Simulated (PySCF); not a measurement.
# Simulated absorption spectrum

Species: C₄HF₃O₂.
SMILES: `C(C(F)(F)F)#CC(=O)O`

Computed with TDDFT PBE0/def2-SVPD, vertical, gas phase, core orbitals frozen in the response (PySCF 2.14.0, density-fitted response routines). Isolated species at its GFN2-xTB geometry (one conformer only). Torsions of this conformer, `[O:1]=[C:2]([OH:3])[C:4]#[C:5][C:6]([F:7])([F:8])[F:9]`: H–O3–C2–O1 0°.

Computed states:

```
state  E (eV)       f
   S1    4.80  0.0000
   S2    5.75  0.0001
   S3    6.05   0.058
   S4    6.85  0.0004
   S5    7.12   0.044
   S6    7.76   0.203
```

Broadening: Gaussians 0.5 eV wide at half height, area fixed by f = 4.319×10⁻⁹ ∫ε dν̃. The cross-section is σ = 3.8235×10⁻²¹ ε cm², given in Mb (10⁻¹⁸ cm²). The width is an assumption, not a result. The curve ends short of the highest state used, and states not computed would add to its high-energy end.

Question: What does the envelope look like, and where are its maxima?

Answer: 
(E (eV), σ (Mb)): (4.05, 0.00), (4.11, 0.00), (4.17, 0.00), (4.22, 0.00), (4.28, 0.00), (4.34, 0.00), (4.39, 0.00), (4.45, 0.00), (4.50, 0.00), (4.56, 0.00), (4.62, 0.00), (4.67, 0.00), (4.73, 0.00), (4.79, 0.00), (4.84, 0.00), (4.90, 0.00), (4.96, 0.00), (5.01, 0.00), (5.07, 0.00), (5.13, 0.00), (5.18, 0.00), (5.24, 0.01), (5.30, 0.03), (5.35, 0.06), (5.41, 0.13), (5.47, 0.29), (5.52, 0.53), (5.58, 1.03), (5.64, 1.84), (5.69, 2.81), (5.75, 4.36), (5.81, 6.26), (5.86, 7.95), (5.92, 9.87), (5.98, 11.31), (6.03, 11.92), (6.09, 11.80), (6.14, 11.01), (6.20, 9.42), (6.26, 7.44), (6.31, 5.76), (6.37, 3.95), (6.43, 2.53), (6.48, 1.69), (6.54, 1.10), (6.60, 0.91), (6.65, 1.03), (6.71, 1.52), (6.77, 2.37), (6.82, 3.34), (6.88, 4.75), (6.94, 6.29), (6.99, 7.50), (7.05, 8.68), (7.11, 9.40), (7.16, 9.65)

Maxima: 205 nm (6.05 eV), ε about 3100, made up of S3 (100%) (ε in L mol⁻¹ cm⁻¹; maxima over ε = 5, shares over 10%). At its high-energy end, 7.16 eV, the curve is still rising (ε about 2500, from S5).

Question: What would ε be at 6.05 eV, the highest of these maxima, with half the width (0.25 eV)?

Answer: About 6260 L mol⁻¹ cm⁻¹ against 3130, a factor of about 2.00; a lone state at its own centre would give exactly 2.

Question: Coming from long wavelengths, where does ε first pass 100 L mol⁻¹ cm⁻¹?

Answer: At about 226 nm (5.49 eV), 0.69 eV above S1.

Question: On this curve, what absorbance would a 10⁻⁴ mol/L sample give at 193 nm over a 1 cm path?

Answer: 193 nm is 6.424 eV, where ε is about 690 L mol⁻¹ cm⁻¹, so A = ε c l ≈ 0.069 (Beer–Lambert, with the gas-phase spectrum and the assumed width).

On one thread of an AMD EPYC 9R14 (shared host), this took 21 s wall (with the writing of density and orbital grids) and 0.83 GiB of memory at its peak.
